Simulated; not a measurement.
The numbers below are computed, except where a source is named.
All-electron atom: Mo IV in [Kr] 4d3 (the NIST ground configuration).

Code: a radial shooting solver on a logarithmic mesh with Libxc functionals. Model: Dirac Kohn-Sham, LDA (Slater exchange, Perdew-Wang correlation), spin-unpolarised, spherical densities, finite nucleus; open shells are shared between the two j in proportion to 2j + 1; Fermi nuclear charge, rms radius 4.4091 fm.

Energy parts (eV):
total: -110018.697
kinetic: 114047.666
electron-nucleus: -264673.102
Hartree: 43830.134
exchange-correlation: -3223.395

Orbitals (lengths in bohr, moments of r in powers of bohr; r(max) is where P^2 peaks):
orbital  occ.  eigenvalue (eV)   r(max)   <1/r>
1s1/2       2        -19817.82  0.02290   43.50
2s1/2       2        -2827.511   0.1299   9.900
2p1/2       2        -2605.664   0.1009   9.884
2p3/2       4        -2499.288   0.1048   9.411
3s1/2       2        -507.9404   0.3842   3.386
3p1/2       2        -423.4628   0.3711   3.288
3p3/2       4        -405.9228   0.3805   3.173
3d3/2       4        -255.9862   0.3203   2.987
3d5/2       6        -252.6607   0.3230   2.957
4s1/2       2         -96.3407   0.9843   1.252
4p1/2       2         -71.9139    1.046   1.136
4p3/2       4         -69.2860    1.071   1.103
4d3/2     1.2         -33.2810    1.306  0.8222
4d5/2     1.8         -32.9912    1.317  0.8152

The highest occupied level is 4d5/2 at -32.991 eV. For comparison, the ionisation energy in NIST's Atomic Spectra Database is 40.3 eV (semi-empirical). In exact Kohn-Sham theory the highest level is minus the ionisation energy, but local and semilocal functionals leave it too shallow, through self-interaction and a potential that decays too fast; potentials with the right tail come closer.

Beside tabulated values, note that spin-unpolarised runs miss the spin-polarisation part of the exchange energy of open shells.

Timing: the calculation behind this took 0.09 s (wall time) on one thread (processor not recorded).
